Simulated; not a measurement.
CH7ClSi3 (`C[Si]1(Cl)[SiH2][SiH2]1`) at its PBE0-D4/def2-TZVP geometry, where that method's forces vanish. The species carries charge 0 and has multiplicity 1.

```tsv
atom	x (Å)	y (Å)	z (Å)
C1	0.869	-1.854	-0.161
Si2	0.665	-0.011	-0.347
Cl3	2.282	0.821	-1.324
Si4	-0.332	1.276	1.312
Si5	-1.404	0.964	-0.759
H6	0.947	-2.329	-1.141
H7	1.766	-2.081	0.418
H8	0.002	-2.267	0.360
H9	-0.889	0.593	2.509
H10	0.193	2.630	1.619
H11	-2.626	0.120	-0.824
H12	-1.472	2.140	-1.662
```

(1) For each bond, give half the difference of the two atoms' forces along it (eV/Å; positive pushes the atoms apart) under PBE-D4, r2SCAN-D4, B3LYP-D4, ωB97M-V in def2-TZVPP. (An estimate is asked.)

Results:

(1) Computed: 
| bond | length (Å) | PBE-D4 | r2SCAN-D4 | B3LYP-D4 | ωB97M-V |
| --- | --- | --- | --- | --- | --- |
| C1–Si2 | 1.863 | 0.00 | 0.01 | 0.04 | 0.02 |
| C1–H6 | 1.092 | 0.11 | -0.01 | -0.05 | -0.05 |
| C1–H7 | 1.092 | 0.11 | -0.01 | -0.04 | -0.05 |
| C1–H8 | 1.093 | 0.10 | -0.02 | -0.04 | -0.03 |
| Si2–Cl3 | 2.064 | 0.18 | 0.07 | 0.19 | 0.10 |
| Si2–Si4 | 2.325 | -0.04 | -0.01 | 0.04 | -0.01 |
| Si2–Si5 | 2.325 | -0.04 | -0.01 | 0.04 | -0.01 |
| Si4–Si5 | 2.353 | 0.01 | 0.03 | 0.18 | 0.09 |
| Si4–H9 | 1.487 | 0.08 | -0.01 | -0.10 | -0.11 |
| Si4–H10 | 1.484 | 0.09 | -0.01 | -0.10 | -0.11 |
| Si5–H11 | 1.486 | 0.08 | -0.01 | -0.10 | -0.11 |
| Si5–H12 | 1.484 | 0.09 | -0.01 | -0.10 | -0.11 |

B3LYP here is the variant with VWN-RPA as its local correlation; programs differ in this.

Wall-clock times of runs on this molecule (12 atoms): PBE-D4/def2-TZVPP single point, 1.5 s; PBE0-D4/def2-TZVPP single point, 2.2 s; r2SCAN-D4/def2-TZVPP single point, 2.5 s; B3LYP-D4/def2-TZVPP single point, 3.3 s; wB97M-V/def2-TZVPP single point, 7 s; PBE0-D4/def2-TZVP relaxation, 12 s. They ran on 4 threads of AMD EPYC 9R45. The hosts were shared, so the times are rough. The program was a development build.
